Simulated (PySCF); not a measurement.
## A series of derivatives of F[Si](F)(F)[SiH2]P

Parent skeleton `[F:1][Si:2]([F:3])([F:4])[SiH2:5][PH2:6]`; one hydrogen on atom 5 is replaced by X. Hydrogens on one atom are averaged.

[PySCF: GFN2-xTB geometry; σ from GIAO-PBE0/pcSseg-1; no relativistic terms; one averaged value for each set of equivalent atoms; in vacuum; one computed conformer]

Chemical shifts δ = σref − σ; 19F (σ = 170.95 ppm) against CFCl3; TMS for 29Si (σ = 349.16 ppm), 1H (σ = 31.72 ppm); 31P (σ = 318.38 ppm) vs H3PO4, all at this level.

Parent (X = H): F1/F3/F4 -127.6, Si2 -41.3, Si5 -104.2, P6 -319.1, H(Si5) 3.87, H(P6) 1.21 ppm. Effects are Δδ = δ(X) − δ(H), positive for deshielding.

Q: Give Δδ (ppm) for X = propynyl, cBu, PH2, CH2F, nPr, CH2SiH3, C2H5, allyl, F.

A: 
```csv
X,SMILES,F1/F3/F4,Si2,Si5,P6,H(Si5),H(P6)
propynyl,CC#C[Si@H](P)[Si](F)(F)F,-0.4,-3.4,+15.3,+43.1,+0.77,+0.38
cBu,F[Si](F)(F)[Si@@H](P)C1CCC1,-1.7,-1.1,+48.3,+3.5,+0.35,-0.13
PH2,F[Si](F)(F)[SiH](P)P,-1.5,-1.6,+26.9,+30.5,+0.33,+0.21
CH2F,FC[Si@@H](P)[Si](F)(F)F,+2.6,+0.4,+38.7,+8.5,+0.88,+0.40
nPr,CCC[Si@@H](P)[Si](F)(F)F,-2.6,-1.4,+41.6,+4.4,+0.30,-0.13
CH2SiH3,F[Si](F)(F)[Si@@H](P)C[SiH3],-0.6,-1.4,+41.3,+18.2,+0.37,+0.07
C2H5,CC[Si@H](P)[Si](F)(F)F,-3.2,-1.5,+44.5,+2.1,+0.26,-0.12
allyl,C=CC[Si@H](P)[Si](F)(F)F,-0.3,-1.4,+48.6,+5.9,+0.61,+0.09
F,F[Si@H](P)[Si](F)(F)F,-4.1,-10.5,+123.2,+46.3,+2.17,+0.55
```

Q: Which position responds most, and to which substituents?

A: Si5: from +15.3 ppm with propynyl to +123.2 ppm with F.

Unscaled 19F shifts against computed CFCl3 carry errors that often reach 10 to 50 ppm. Experimental scales use liquid or dissolved standards, which lie at an offset from isolated H3PO4.

Timing: 10 timed runs behind this (PBE0/pcSseg-1 NMR shielding; inputs of 10 to 20 atoms) took 26 s to 1.7 min of wall time each (median 64 s), on one thread of Arm Neoverse N1 or Intel Xeon at 2.7 GHz. The hosts were shared with other jobs.
